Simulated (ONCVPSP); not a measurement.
Plane-wave convergence, ONCV potential for francium

francium, optimised norm-conserving Vanderbilt (ONCV), made with ONCVPSP 4.0.1 (PBE, fully relativistic). Core [Xe] 4f14 5d10, reference 6s2 6p6 7s1. Waves: 6s+7s: rc 3.00 bohr, ncon 5, nbas 8, qcut 3.7 1/bohr, 2 projectors; 6p: rc 3.15 bohr, ncon 4, nbas 8, qcut 5.6 1/bohr, 2 projectors, debl 2.9 Ha; d scattering state at 0.17 Ha: rc 3.45 bohr, ncon 5, nbas 9, qcut 3 1/bohr, 2 projectors, debl 1.2 Ha. Local part: polynomial inside 3.00 bohr (lpopt 5, dvloc0 -1 Ha). Core correction: polynomial model core, fcfact 0.3.

Open shells are filled in proportion to 2j + 1.

In the d channel the program set the typed energies aside and used 0.050, 1.250 Ha (j = l + 1/2; the other j can differ).

For each optimised wave give the share of its norm inside rc, the residual kinetic energy above qcut (Ha) and the cutoffs (Ha) for errors of 10, 1, 0.1 and 0.01 mHa per electron.

```json
{"wave": "6s", "norm inside rc": "0.967", "residual KE": "1.8e-04", "10 mHa": "3.8", "1 mHa": "5.6", "0.1 mHa": "9.3", "0.01 mHa": "18.3"}
{"wave": "7s", "norm inside rc": "0.065", "residual KE": "7.7e-05", "10 mHa": "1.4", "1 mHa": "4.9", "0.1 mHa": "6.9", "0.01 mHa": "15.7"}
{"wave": "6p j=3/2", "norm inside rc": "0.842", "residual KE": "4.7e-09", "10 mHa": "2.9", "1 mHa": "7.0", "0.1 mHa": "9.1", "0.01 mHa": "10.8"}
{"wave": "p projector 2 j=3/2", "norm inside rc": "0.204", "residual KE": "2.6e-07", "10 mHa": "8.3", "1 mHa": "11.2", "0.1 mHa": "13.0", "0.01 mHa": "14.0"}
{"wave": "6p j=1/2", "norm inside rc": "0.923", "residual KE": "4.3e-09", "10 mHa": "2.8", "1 mHa": "5.0", "0.1 mHa": "8.6", "0.01 mHa": "10.6"}
{"wave": "p projector 2 j=1/2", "norm inside rc": "0.211", "residual KE": "4.0e-07", "10 mHa": "7.6", "1 mHa": "11.1", "0.1 mHa": "13.0", "0.01 mHa": "14.1"}
{"wave": "d projector 1 j=5/2", "norm inside rc": "0.451", "residual KE": "8.8e-06", "10 mHa": "1.8", "1 mHa": "2.6", "0.1 mHa": "3.5", "0.01 mHa": "4.4"}
{"wave": "d projector 2 j=5/2", "norm inside rc": "0.222", "residual KE": "9.7e-05", "10 mHa": "2.8", "1 mHa": "3.5", "0.1 mHa": "4.5", "0.01 mHa": "15.3"}
{"wave": "d projector 1 j=3/2", "norm inside rc": "0.481", "residual KE": "7.5e-06", "10 mHa": "2.0", "1 mHa": "2.9", "0.1 mHa": "3.6", "0.01 mHa": "4.4"}
{"wave": "d projector 2 j=3/2", "norm inside rc": "0.229", "residual KE": "1.9e-04", "10 mHa": "2.9", "1 mHa": "3.8", "0.1 mHa": "5.9", "0.01 mHa": "12.2"}
```

The occupied waves need 7.0 Ha and 9.3 Ha for 1 and 0.1 mHa.

Time and hardware: the ONCVPSP run behind this took 7 s on one thread (processor not recorded).
